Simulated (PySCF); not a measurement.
## MAt for M along the third period

PBE0 with double-zeta basis sets in PySCF, for the lowest determinant that a PBE0 search found; no spin–orbit coupling. De refers to high-spin ground-configuration atoms. A positive dipole means M(−)At(+).

```json
{"M": "Na", "basis": "def2-SVP", "state (unpaired electrons)": "singlet (closed shell)", "Re (Å)": "2.801", "ωe (cm⁻¹)": "236", "De (eV)": "2.98", "μ (D)": "-8.74"}
{"M": "Mg", "basis": "def2-SVP", "state (unpaired electrons)": "doublet (σ ↑)", "Re (Å)": "2.703", "ωe (cm⁻¹)": "279", "De (eV)": "2.04", "μ (D)": "-3.00"}
{"M": "Al", "basis": "def2-SVP", "state (unpaired electrons)": "singlet (closed shell)", "Re (Å)": "2.644", "ωe (cm⁻¹)": "293", "De (eV)": "3.64", "μ (D)": "-1.63"}
{"M": "Si", "basis": "cc-pV(D+d)Z/cc-pVDZ-PP", "state (unpaired electrons)": "doublet (π ↑)", "Re (Å)": "2.551", "ωe (cm⁻¹)": "333", "De (eV)": "3.01", "μ (D)": "-0.40"}
{"M": "P", "basis": "def2-SVP", "state (unpaired electrons)": "triplet (π ↑↑)", "Re (Å)": "2.498", "ωe (cm⁻¹)": "339", "De (eV)": "2.19", "μ (D)": "0.38"}
{"M": "Cl", "basis": "def2-SVP", "state (unpaired electrons)": "singlet (closed shell)", "Re (Å)": "2.459", "ωe (cm⁻¹)": "356", "De (eV)": "2.14", "μ (D)": "2.07"}
```

The shortest bond is that of AtCl (2.459 Å), the longest that of NaAt (2.801 Å).

The rows differ in basis set, which adds steps of its own.

The state changes along the series, so neighbouring rows are not always alike in their bonding.

Spin–orbit coupling is left out, which matters for elements this heavy, above all for dissociation energies. States were picked by a PBE0 search and need not be the measured ground states.
